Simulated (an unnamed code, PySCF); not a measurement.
Reaction R1 → P1, each structure at its B3LYP-D3(BJ)/def2-TZVP stationary point, reached from a drawn start; harmonic modes at that level show minima.
R1, BFGeH6O (SMILES B[O][GeH3].F) (charge 0, multiplicity 1):
```json
[
 {"atom": "O", "x (Å)": "0.3973", "y (Å)": "0.0383", "z (Å)": "-0.0842"},
 {"atom": "Ge", "x (Å)": "-1.3892", "y (Å)": "-0.1460", "z (Å)": "0.2808"},
 {"atom": "H", "x (Å)": "-1.5677", "y (Å)": "-1.6211", "z (Å)": "0.6440"},
 {"atom": "H", "x (Å)": "-2.0992", "y (Å)": "0.2398", "z (Å)": "-1.0179"},
 {"atom": "H", "x (Å)": "-1.6893", "y (Å)": "0.8066", "z (Å)": "1.4435"},
 {"atom": "B", "x (Å)": "1.2790", "y (Å)": "0.8486", "z (Å)": "0.5424"},
 {"atom": "H", "x (Å)": "0.9155", "y (Å)": "1.5487", "z (Å)": "1.4438"},
 {"atom": "H", "x (Å)": "2.4102", "y (Å)": "0.8333", "z (Å)": "0.1635"},
 {"atom": "H", "x (Å)": "0.8396", "y (Å)": "-0.9652", "z (Å)": "-1.3514"},
 {"atom": "F", "x (Å)": "0.9038", "y (Å)": "-1.5828", "z (Å)": "-2.0648"}
]
```
P1, BFGeH6O (SMILES BO.[F][GeH3]) (charge 0, multiplicity 1):
```xyz
10

Ge    -1.042    -0.952    -1.088
H     -1.240    -2.029    -2.165
H     -1.106     0.470    -1.648
H     -1.948    -1.172     0.128
F      0.610    -1.195    -0.519
B      1.249     1.035     0.765
H      1.399     1.565    -0.292
H      2.151     0.541     1.372
O     -0.001     1.084     1.294
H     -0.070     0.653     2.153
```

P less R. No zero-point or thermal terms; no spin–orbit coupling. One arrangement of each flexible species, with no search for the lowest. No counterpoise correction.

Frozen-core correlation throughout. In cc and def2 sets filled d and f shells under p-block atoms count as core.

The values were computed with the unnamed code; PySCF for the D3/D4 terms. All values are computed, each at the level named.

Q: One of these levels gives -3.12 kcal/mol for the reaction energy. Name it.
A) SVWN5/def2-TZVPPD
B) MP2/aug-cc-pVDZ
C) BLYP/def2-TZVPPD
D) PBE-D3(BJ)/def2-TZVPPD

A: B, MP2/aug-cc-pVDZ. The others give 0.56 (SVWN5/def2-TZVPPD), -1.72 (PBE-D3(BJ)/def2-TZVPPD), -2.46 (BLYP/def2-TZVPPD)
